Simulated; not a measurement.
Reactions of `C[SiH](C)Br`.

Computed with an electronic-structure code on PBE0-D4/def2-TZVP structures; ΔE is electronic, products minus reactants. CCSD(T)/CBS adds triple-zeta CCSD(T) − MP2 to the extrapolated MP2 energy (def2 sets, frozen cores). This one scheme is used for every species. DFT in def2-TZVPP. def2 core potentials past Kr. For Br, Cd, Ga outer-core shells are correlated without core-valence functions, which leaves a few kJ/mol of doubt a bond. Scalar relativity is left out up to krypton. One conformer a species, not always the lowest.

| reaction | B2PLYP (eV) | PBE-D4 (eV) | CCSD(T)/CBS(def2) (eV) |
| --- | --- | --- | --- |
| `C[SiH](C)Br` + `[NH2][GaH2]` → `C[SiH](C)[NH][GaH2]` + HBr | 0.48 | 0.50 | 0.47 |
| `C[SiH](C)Br` + `O[SiH3]` → `C[SiH](C)O[SiH3]` + HBr | -0.14 | -0.03 | -0.11 |
| `C[SiH](C)Br` + H₂ → `C[SiH2]C` + HBr | 0.86 | 0.91 | 0.94 |
| `C[SiH](C)Br` + `[NH2][Cd][SH]` → `C[S][Cd][NH2]` + `C[SiH2]Br` | 0.78 | 0.76 | 0.81 |
| `C[SiH](C)Br` + `C[Si](O)(O)Br` → `C[SiH2]Br` + `CO[Si](C)(O)Br` | 1.04 | 1.07 | 1.09 |
| `C[SiH](C)Br` + `BO` → `BO[SiH](C)C` + HBr | 0.10 | 0.21 | 0.13 |
| `C[SiH](C)Br` → HBr + `C[Si]C` | 3.45 | 3.45 | 3.53 |
| `C[SiH](C)Br` + H₂O → `C[SiH](O)Br` + CH₄ | -1.13 | -0.99 | -1.03 |
| `C[SiH](C)Br` → `CBr` + `C[SiH]` | 4.04 | 4.08 | 4.17 |
| `C[SiH](C)Br` + `BO` → `BO[SiH](C)Br` + CH₄ | -1.03 | -0.88 | -1.00 |

Largest T1 diagnostic: 0.014, for `[NH2][GaH2]`.

Wall times of runs on species here: PBE0-D4/def2-TZVP vibrational analysis (18 runs), 0.15 s to 4.5 min each. They ran on 2 to 4 threads of various AMD EPYC, Arm Neoverse and Intel Xeon processors (where recorded), plus one NVIDIA H100 GPU for 2 of the runs. Some shared hosts and GPUs; development build.
